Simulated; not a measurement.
# One elementary step

Start structure (CH4BFOS, closed shell), relaxed at PBE0-D4/def2-TZVP:

B1  (-0.074, 0.194, 1.021)
S2  (-0.168, 1.605, 2.155)
O3  (0.018, 0.370, -0.308)
C4  (0.093, -0.715, -1.218)
H5  (1.023, -0.632, -1.782)
F6  (-0.101, -1.024, 1.564)
H7  (-0.108, 2.526, 1.181)
H8  (-0.748, -0.648, -1.909)
H9  (0.065, -1.677, -0.704)
(Å)

The step: CH₄BFOS ([CH3][O][B]([F])[SH]) → CH₂BFO ([F][B]1[CH2][O]1) + H₂S; bonds formed: B1–C4, S2–H5; bonds broken: B1–S2, C4–H5. Basis: def2-TZVPP and def2-QZVPP; cores frozen in the correlated methods. Extrapolation: Hartree–Fock as exp(−7.88 √X), correlation as X^−2.97. Energies below are by CCSD(T) at an estimated basis limit (MP2 extrapolated from triple and quadruple zeta, plus CCSD(T) − MP2 in triple zeta).

What are the electronic barrier and the energy of the step, from the start structure to the end structure? (An estimate is asked for; the value comes from the calculation.)

The calculation gives: Barrier 332.0 kJ/mol; step energy 236.9 kJ/mol (uphill); reverse barrier, their difference, 95.0 kJ/mol. Barrier and step energy count from the start structure, the reverse barrier from the end structure.

The saddle point: One imaginary mode of 902i cm⁻¹.
| pair | start (Å) | saddle (Å) | end (Å) |
| --- | --- | --- | --- |
| B1–C4 | 2.42 | 1.60 | 1.50 |
| S2–H5 | 4.68 | 1.53 | 1.34 |
| B1–S2 | 1.81 | 2.08 | 3.19 |
| C4–H5 | 1.09 | 1.74 | 3.70 |

Zero-point energy (harmonic, PBE0-D4): ZPE is 156.9 kJ/mol at the start and 140.4 kJ/mol at the saddle, so the barrier goes from 332.0 to 315.5 kJ/mol.

The T1 diagnostic stays at or below 0.014.

Labels in which every atom is bracketed show which atoms are joined, not bond orders.

For scale, one of the runs: CCSD(T)/def2-TZVPP, 222 basis functions (an equivalent command: `dft run in.yaml --threads 4`). The run took 90 s on 4 CPU threads (shared host), with 3.6 GiB of host memory at its peak.
